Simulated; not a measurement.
Reactions of `CCC(F)(F)F`.

Computed with an electronic-structure code on PBE0-D4/def2-TZVP structures; ΔE is electronic, products minus reactants. CCSD(T)/CBS is the MP2 limit (def2-TZVPP, def2-QZVPP) plus CCSD(T) − MP2 in def2-TZVPP, frozen cores. This one scheme is used for every species. DFT in def2-TZVPP. def2 core potentials past Kr. For I, In, Li, Sn outer-core shells are correlated without core-valence functions, which leaves a few kJ/mol of doubt a bond. Each species was taken in one conformer, which may not be the lowest.

| reaction | CCSD(T)/CBS(def2) (kcal/mol) |
| --- | --- |
| `CCC(F)(F)F` + H–F → `FC(F)(F)F` + `CC` | 7.5 |
| `CCC(F)(F)F` + `[Li][OH]` → `[Li][O]C` + `CC(F)(F)F` | 14.0 |
| `CCC(F)(F)F` + `O=CCC=O` → `O=CCC(=O)C(F)(F)F` + `CC` | 6.8 |
| `CCC(F)(F)F` + `O[Si](O)(O)S` → `CCS[Si](O)(O)O` + `FC(F)F` | 9.4 |
| `CCC(F)(F)F` + `[SH][SnH3]` → `C[S][SnH3]` + `CC(F)(F)F` | ? |
| `CCC(F)(F)F` + `[OH][InH2]` → `CC[O][InH2]` + `FC(F)F` | ? |
| `CCC(F)(F)F` + CH₃NH₂ → `CNCC(F)(F)F` + CH₄ | 5.5 |
| `CCC(F)(F)F` + HI → `FC(F)(F)CI` + CH₄ | 3.4 |

Q: Fill in the missing values. (Best estimate.)

A: the program gave: `CCC(F)(F)F` + `[SH][SnH3]` → `C[S][SnH3]` + `CC(F)(F)F`: +4.0 kcal/mol; `CCC(F)(F)F` + `[OH][InH2]` → `CC[O][InH2]` + `FC(F)F`: +19.8 kcal/mol.

Largest T1 diagnostic: 0.017, for `[OH][InH2]`.

Wall times of runs on species here: PBE0-D4/def2-TZVP vibrational analysis (20 runs), 1.2 s to 5.7 min each. They ran on 2 to 4 threads of AMD EPYC 7R13 or Arm Neoverse V2 (where recorded), plus one NVIDIA H100 GPU for 3 of the runs. Some shared hosts and GPUs; development build.
